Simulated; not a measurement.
# A geometry optimisation of CH3AgF3P with PBE0-D4/def2-SVP

The starting geometry of this gas-phase triplet was optimised with GFN2-xTB.

```json
{"atom": "C", "x (Å)": "-0.2911", "y (Å)": "-1.7356", "z (Å)": "1.2036"}
{"atom": "Ag", "x (Å)": "0.3761", "y (Å)": "-0.2603", "z (Å)": "-0.2425"}
{"atom": "F", "x (Å)": "-1.3767", "y (Å)": "0.3659", "z (Å)": "-1.2006"}
{"atom": "F", "x (Å)": "1.9140", "y (Å)": "2.8082", "z (Å)": "-1.2646"}
{"atom": "F", "x (Å)": "-0.3038", "y (Å)": "2.8505", "z (Å)": "-0.5756"}
{"atom": "P", "x (Å)": "0.5620", "y (Å)": "1.9480", "z (Å)": "-1.5700"}
{"atom": "H", "x (Å)": "0.5419", "y (Å)": "-2.1509", "z (Å)": "1.7664"}
{"atom": "H", "x (Å)": "-0.8031", "y (Å)": "-2.5132", "z (Å)": "0.6372"}
{"atom": "H", "x (Å)": "-0.9973", "y (Å)": "-1.2344", "z (Å)": "1.8660"}
```

Question: Predict what it relaxes into with PBE0-D4/def2-SVP.

Answer: It rearranges, giving a structure given below by its coordinates. Contacts that open: Ag2–F3 (2.09 → 3.06 Å). Contacts that close: F3–P6 (2.53 → 1.67 Å).

The energy falls by 0.48 eV over 34 steps:

```csv
step,E − E(last) (eV)
1,0.481
5,0.245
8,0.203
12,0.066
16,0.011
19,0.007
23,0.003
27,0.000
30,0.000
34,0.000
```

Final geometry (Å):

```yaml
atoms:
  - { symbol: C, position_ang: [-0.1692, -1.8640, 1.2142] }
  - { symbol: Ag, position_ang: [-0.3565, 0.2796, 0.7031] }
  - { symbol: F, position_ang: [-1.2332, 1.3062, -2.0407] }
  - { symbol: F, position_ang: [1.7945, 1.8544, -0.7948] }
  - { symbol: F, position_ang: [-0.1392, 3.1444, -1.0856] }
  - { symbol: P, position_ang: [0.1999, 1.5773, -1.2202] }
  - { symbol: H, position_ang: [0.9078, -2.0520, 1.1664] }
  - { symbol: H, position_ang: [-0.7767, -2.3691, 0.4573] }
  - { symbol: H, position_ang: [-0.6052, -1.7985, 2.2201] }
```

No frequencies were run, so the end isn't proven a minimum. Open shells are spin-unrestricted. The triplet needn't be the ground state. Atoms past krypton carry core potentials, without spin–orbit terms. Run with an electronic-structure code, 3.5 min on 2 threads of Arm Neoverse V2, with other jobs on the host.
